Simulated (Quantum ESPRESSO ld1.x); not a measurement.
Species: Cf85+. Configuration: [Ne] 3s2 3p1 (the NIST ground configuration). Method: scalar-relativistic Kohn-Sham, revPBE, spin-unpolarised, spherical densities, point nucleus; computed with ld1.x of Quantum ESPRESSO 7.5.

Normalised radial functions P(r) = r R(r), r in bohr:

r              2p
0.0007825  0.0346
0.001078   0.0573
0.001484   0.0946
0.002044   0.1559
0.002815   0.2557
0.003876   0.4158
0.005338   0.6671
0.007351   1.0485
0.01012    1.5978
0.01394    2.3280
0.0192     3.1812
0.02644    3.9729
0.03641    4.3778
0.05014    4.0579
0.06905    2.9652
0.09509    1.5630
0.1309     0.5260
0.1789     0.1004
0.2464     0.0079
0.3393     0.0002

2p: eigenvalue -29416 eV, 0 radial nodes, <r> = 0.0486 bohr, 90 % of the charge inside 0.0795 bohr.

Cost: the run behind this took 0.83 s (wall time) on one thread of Intel Xeon at 2.6 GHz. The host was shared, so the time is rough.
